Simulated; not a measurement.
The numbers below are computed, except where a source is named.
Sg I, configuration [Hg] 5f14 6p5 6d4 7s2 7d1 (not the ground configuration).

Code: a radial shooting solver on a logarithmic mesh with Libxc functionals. Model: Dirac Kohn-Sham, PBE, spin-unpolarised, spherical densities, finite nucleus; open shells fill j = l - 1/2 first; Fermi nuclear charge, rms radius 5.97 fm (estimated from 0.836 A^(1/3) + 0.57 fm).

Energy parts (eV):
total: -1108709.12
kinetic: 1495439.78
electron-nucleus: -2989194.99
Hartree: 402148.20
exchange-correlation: -17102.10

Orbitals (lengths in bohr, moments of r in powers of bohr; r(90%) holds 90 % of the orbital's charge):
| orbital | occ. | eigenvalue (eV) | r(90%) | <r> |
|---|---|---|---|---|
| 1s1/2 | 2 | -165124.2 | 0.0205 | 0.01088 |
| 2s1/2 | 2 | -32679.17 | 0.0718 | 0.04470 |
| 2p1/2 | 2 | -31748.40 | 0.0611 | 0.03523 |
| 2p3/2 | 4 | -23777.64 | 0.0775 | 0.04757 |
| 3s1/2 | 2 | -8615.933 | 0.175 | 0.1176 |
| 3p1/2 | 2 | -8170.515 | 0.167 | 0.1093 |
| 3p3/2 | 4 | -6267.878 | 0.197 | 0.1313 |
| 3d3/2 | 4 | -5569.620 | 0.175 | 0.1122 |
| 3d5/2 | 6 | -5222.764 | 0.183 | 0.1184 |
| 4s1/2 | 2 | -2381.383 | 0.362 | 0.2528 |
| 4p1/2 | 2 | -2168.224 | 0.361 | 0.2488 |
| 4p3/2 | 4 | -1638.468 | 0.418 | 0.2898 |
| 4d3/2 | 4 | -1304.730 | 0.417 | 0.2820 |
| 4d5/2 | 6 | -1214.426 | 0.432 | 0.2933 |
| 4f5/2 | 6 | -775.0605 | 0.418 | 0.2738 |
| 4f7/2 | 8 | -749.1496 | 0.426 | 0.2791 |
| 5s1/2 | 2 | -582.5797 | 0.714 | 0.5067 |
| 5p1/2 | 2 | -490.7665 | 0.736 | 0.5181 |
| 5p3/2 | 4 | -346.4273 | 0.854 | 0.6018 |
| 5d3/2 | 4 | -212.4219 | 0.936 | 0.6469 |
| 5d5/2 | 6 | -191.4430 | 0.975 | 0.6739 |
| 6s1/2 | 2 | -97.2995 | 1.53 | 1.081 |
| 6p1/2 | 2 | -67.4118 | 1.69 | 1.177 |
| 6p3/2 | 3 | -41.9579 | 2.06 | 1.431 |
| 5f5/2 | 6 | -38.9562 | 1.31 | 0.8496 |
| 5f7/2 | 8 | -35.2375 | 1.35 | 0.8729 |
| 7s1/2 | 2 | -11.4419 | 4.02 | 2.781 |
| 6d3/2 | 4 | -10.3653 | 3.12 | 2.046 |
| 6d5/2 | 0 | -8.7023 | 3.37 | 2.197 |
| 7p1/2 | 0 | -5.8998 | 5.10 | 3.447 |
| 7p3/2 | 0 | -3.6847 | 6.64 | 4.413 |
| 7d3/2 | 1 | -0.7210 | 15.4 | 10.47 |
| 7d5/2 | 0 | -0.6906 | 15.7 | 10.77 |

The highest occupied level is 7d3/2 at -0.721 eV. The configuration is held as typed, so some empty levels lie below it. The density falls to 0.001 e/bohr^3 at r = 4.50 bohr. The electron density at the nucleus is 2.053e+07 e/bohr^3.

Timing: the calculation behind this took 0.33 s (wall time) on one thread (processor not recorded).
